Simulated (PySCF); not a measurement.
H4S2Si (SMILES S[SiH2]S), singlet, geometry from GFN2-xTB. Base run: CASSCF(2,3)/6-31G* in PySCF.

Here is a job for PySCF.
```python
from pyscf import gto, scf, mcscf
import numpy

mol = gto.Mole()
mol.atom = '''
    Si   -0.82268383   -0.11769748    0.01056556
    S     0.14818811    1.74138717    0.47869675
    S     0.61834104   -1.63172348   -0.48854113
    H    -1.52938470   -0.46389753    1.22696167
    H    -1.62848018    0.01211676   -1.18640587
    H     0.97134373    1.76018067   -0.56015208
    H     1.43962834   -1.41525432    0.52918846
'''
mol.basis = '6-31g*'
mol.verbose = 4
mol.build()

mf = scf.RHF(mol)
mf.kernel()
mc = mcscf.CASSCF(mf, 3, 2)
mc.fix_spin_(ss=0.0)
mc.kernel()
occ = numpy.linalg.eigvalsh(mc.fcisolver.make_rdm1(mc.ci, mc.ncas, mc.nelecas))[::-1]
ss = mc.fcisolver.spin_square(mc.ci, mc.ncas, mc.nelecas)[0]
print('natural occupations', occ.round(4), ' <S^2>', round(ss, 4))
```

The base run was repeated with changes; each row names its change, and settings that it needs were set with it.

| change | ΔE vs base (mEh) | natural occupations | <S^2> of the state | core-seconds (rough) |
|---|---|---|---|---|
| base | 0.000 | 1.98 0.02 0.00 | 0.00 | 10 |
| orbitals = fixed (CASCI); correction = SC-NEVPT2 | -318.9 | 2.00 0.00 0.00 | 0.00 | 2 |
| active space = 10 electrons, 9 orbitals | -38.430 | 2.00 1.99 1.99 1.98 1.98 0.03 0.02 0.01 0.01 | 0.00 | 30 |
| start = MP2 natural orbitals | 0.000 | 1.98 0.02 0.00 | 0.00 | 9 |
| conv_tol = 1e-5 | 0.315 | 1.98 0.01 0.00 | 0.00 | 9 |
| active space = 2 electrons, 2 orbitals | ? | ? | 0.00 | 10 |
| state_average = 2 states | ? | - | - | 3 |
| correction = SC-NEVPT2 | -318.1 | 1.98 0.02 0.00 | 0.00 | 10 |
| fix_spin_ = off | 0.000 | 1.98 0.02 0.00 | 0.00 | 10 |
| active space = 6 electrons, 8 orbitals | -36.924 | 1.98 1.98 1.97 0.02 0.01 0.01 0.01 0.01 | 0.00 | 20 |
| orbitals = fixed (CASCI) | ? | 2.00 0.00 0.00 | 0.00 | 1 |

Complete the blanks.


- active space = 2 electrons, 2 orbitals, ΔE vs base (mEh): 5.538
- active space = 2 electrons, 2 orbitals, natural occupations: 1.99 0.01
- state_average = 2 states, ΔE vs base (mEh): 15.466
- orbitals = fixed (CASCI), ΔE vs base (mEh): 13.090

Active orbitals are taken around the Fermi level unless the row says otherwise; CASSCF can end in different local minima, and two programs can end on different orbitals. State-averaged rows give the lowest state.
